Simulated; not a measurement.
Stretching the O6–H7 bond in CH4OSn (SMILES [CH3][Sn][OH]) (multiplicity 1 held, fragments rigid). Energies count from the point at 0.963 Å.
Geometry at that point (charge 0, multiplicity 1):
```xyz
7

Sn     0.02238    -0.06361     0.38858
C      0.41948     1.60722    -0.98166
H     -0.20202     2.46932    -0.72594
H      0.20080     1.28779    -2.00053
H      1.46423     1.92100    -0.91166
O     -0.53753    -1.25055    -1.13047
H     -0.79865    -2.13663    -0.85715
```

Restricted levels (R-, RO-) in cc, def2 and unpolarised 6-31G sets keep to the state of the molecule at rest. Active spaces are followed from a long bond inwards. Curves can end on different states.

Cores are frozen in the correlated methods. Filled d and f shells under p-block atoms count as core.

The values were computed with an electronic-structure code (Gaussian orbitals). Each number belongs to the level named beside it. In def2 rows elements past Kr take small-core potentials, without spin–orbit coupling.

R-PBE/def2-TZVPP gives 565.0 kJ/mol for the energy at R = 3.083 Å.

### Question
Where do these levels fall relative to PBE: R-r2SCAN/def2-TZVPP, R-B3LYP/def2-TZVPP, R-wB97X-V/def2-TZVPP, R-MP2/def2-TZVPP, R-CCSD(T)/def2-TZVPP, SC-NEVPT2 on CASSCF(4,3)/def2-TZVPP, FIC-MRCISD+Q on CASSCF(4,3)/def2-TZVPP.

### Answer
R-r2SCAN/def2-TZVPP 49.5; R-B3LYP/def2-TZVPP 71.7; R-wB97X-V/def2-TZVPP 193.0; R-MP2/def2-TZVPP 26.6; R-CCSD(T)/def2-TZVPP -125.9; SC-NEVPT2 on CASSCF(4,3)/def2-TZVPP -52.2; FIC-MRCISD+Q on CASSCF(4,3)/def2-TZVPP -78.8 kJ/mol. 4 of 7 lie above PBE; the widest gap is to R-wB97X-V/def2-TZVPP. On the last points of a bond-breaking curve restricted coupled cluster ends too high or turns over, so the R-CCSD(T) value, here below both multireference levels, reflects a failure of the method and is not the bond's true energy.

Doubts at one or more of the structures used: a restricted determinant that unrestricted orbitals would lower (R-PBE/def2-TZVPP, R-r2SCAN/def2-TZVPP, R-B3LYP/def2-TZVPP, R-wB97X-V/def2-TZVPP, R-MP2/def2-TZVPP, R-CCSD(T)/def2-TZVPP); other coupled-cluster roots lie near (R-CCSD(T)/def2-TZVPP); T1 above 0.05 (R-CCSD(T)/def2-TZVPP); active orbitals that take no part (SC-NEVPT2 on CASSCF(4,3)/def2-TZVPP, FIC-MRCISD+Q on CASSCF(4,3)/def2-TZVPP).

The program is a first-principles code.
